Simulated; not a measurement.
Values are calculated unless marked as measured or tabulated.
Polarisability of the uranium ion U+, [Rn] 5f3 7s2, at imaginary frequency. Code: a radial shooting solver on a logarithmic mesh with Libxc functionals. Model: scalar-relativistic Kohn-Sham, LB94 model potential, spin-unpolarised, spherical densities, finite nucleus; Fermi nuclear charge, rms radius 5.8571 fm. Response by self-consistent Sternheimer equations with the Hartree and adiabatic LDA kernel, the relativistic mass of each level held fixed and spin-orbit coupling left out.

w (hartree)  alpha1(iw) (bohr^3)
0.00266                    66.60
0.0143                     66.31
0.0360                     64.77
0.0697                     60.26
0.118                      51.45
0.186                      39.39
0.280                      27.51
0.413                      18.37
0.605                      12.16
0.892                      7.956
1.35                       4.943
2.12                       2.781
3.59                       1.345
6.94                      0.4992
17.5                      0.1122

Static values: alpha1 = 66.61 bohr^3 (9.871 angstrom^3; uncoupled 125.0).

Timing: the calculation behind this took 0.87 s of wall time on one thread (processor not recorded).
